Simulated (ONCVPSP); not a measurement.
## LDA (Perdew-Zunger) ONCV dataset for Am, scalar-relativistic all-electron reference.

ONCVPSP 4.0.1 input, shortened (lines: element, Z, core and valence counts, functional; n l f; lmax; l rc ep ncon nbas qcut; lloc lpopt rc5 dvloc0; l nproj debl; icmod fcfact rcfact), LDA (Perdew-Zunger), scalar-relativistic:

```
  Am 95.00   13    5        3      upf
    1    0    2.00
    2    0    2.00
    2    1    6.00
    3    0    2.00
    3    1    6.00
    3    2   10.00
    4    0    2.00
    4    1    6.00
    4    2   10.00
    4    3   14.00
    5    0    2.00
    5    1    6.00
    5    2   10.00
    5    3    7.00
    6    0    2.00
    6    1    6.00
    6    2    0.50
    7    0    1.50
    3
    0    2.65    0.00    4    7    5.90
    1    2.20    0.00    5    9    6.50
    2    4.00    0.00    3    8    4.20
    3    1.25    0.00    4    9    9.60
    4    5    0.90    2.00
    0    2    1.90
    1    3    2.80
    2    2    1.10
    3    2    3.60
    2    0.70    1.15
```

All-electron outer shells of the reference configuration (LDA (Perdew-Zunger), scalar-relativistic, ld1.x):

```json
{"shell": "5d", "level (eV)": "-110.96", "outermost node (bohr)": "0.41", "outermost maximum (bohr)": "0.75"}
{"shell": "6s", "level (eV)": "-50.79", "outermost node (bohr)": "0.73", "outermost maximum (bohr)": "1.26"}
{"shell": "6p", "level (eV)": "-22.77", "outermost node (bohr)": "0.83", "outermost maximum (bohr)": "1.52"}
{"shell": "7s", "level (eV)": "-3.99", "outermost node (bohr)": "1.66", "outermost maximum (bohr)": "3.39"}
{"shell": "5f", "level (eV)": "-2.43", "outermost node (bohr)": "0.41", "outermost maximum (bohr)": "0.96"}
{"shell": "6d", "level (eV)": "-1.24", "outermost node (bohr)": "1.01", "outermost maximum (bohr)": "2.48"}
```

Q: Estimate the cutoffs (Ha) at which the residual kinetic energy of the hardest occupied pseudo-wave falls to 1 and 0.1 mHa per electron.

A: 91 Ha and 213 Ha.

Q: What does a ghost test show?

A: Ghosts flagged at negative energy: s at -433.6 eV, p at -110.3 eV, d at -259.1 eV; GHOST(+) flagged for s at 86.4 eV. A true bound ghost makes a file unfit for plane-wave use.

Q: Which valence shell sets the plane-wave cutoff?

A: 5f: 91 Ha for 1 mHa per electron, against 15 Ha for 6p.

Its largest configuration-test error is -54 meV (5f8 6s2 6p6 6d0 7s0). 1 of 4 tests not solved or not reliable.

Time and hardware: the ONCVPSP run behind this needed 5.4 s of wall time on one thread (processor not recorded).
